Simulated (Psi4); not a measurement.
H$_{2}$O$_{2}$Zn, charge +1, doublet (typed; the unrestricted solution is spin-contaminated), at a GFN2-xTB geometry (such geometries of metal compounds can be far from the true shape) (a state made from the parent by changing its charge; the spin is typed, not shown lowest).

The Psi4 input:
```
memory 2 GB

molecule mol {
1 2
  Zn   -0.000028    0.184102    0.034168
  O     1.253567   -0.164068   -1.100299
  H     1.916814    0.381806   -1.565116
  O    -1.253460   -0.548318    0.968087
  H    -1.916841   -0.205776    1.597785
}

set basis cc-pvdz
set reference uhf

energy('scf')
print_variables()
```

Question: What is the computed nuclear repulsion energy (Psi4 1.11 with HF/cc-pVDZ)?

Answer: 180.9831 Eh

Question: Predict the number of basis functions from HF/cc-pVDZ.

Answer: 81

Question: What total energy does HF/cc-pVDZ give?

Answer: -1928.3891 Eh

Question: Predict the <S^2> from HF/cc-pVDZ.

Answer: 0.889

These values belong to the state on which the SCF converged, which isn't shown to be the lowest.
